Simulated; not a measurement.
All-electron atom: At32+ in [Kr] 4d10 4f7. All-electron calculation, scalar-relativistic Kohn-Sham, LB94 model potential, spin-polarised, spherical densities, finite nucleus; open shells are filled with parallel spins first (spin-orbit coupling, left out, can overturn this in heavy ions); Fermi nuclear charge, rms radius 5.5391 fm. Program: a radial shooting solver on a logarithmic mesh with Libxc functionals.

X-ray form factor f0, the Fourier transform of the density (f0(0) = 53):

sin(theta)/lambda (1/angstrom)  f0 (electrons)
0.05                                    52.917
0.1                                     52.671
0.15                                    52.263
0.2                                     51.701
0.25                                    50.991
0.3                                     50.144
0.4                                     48.084
0.5                                     45.625
0.6                                     42.887
0.8                                     37.044
1                                       31.398
1.25                                    25.449
1.5                                     21.069
2                                       16.046

The calculation behind this needed 0.2 s of wall time on one thread (processor not recorded).
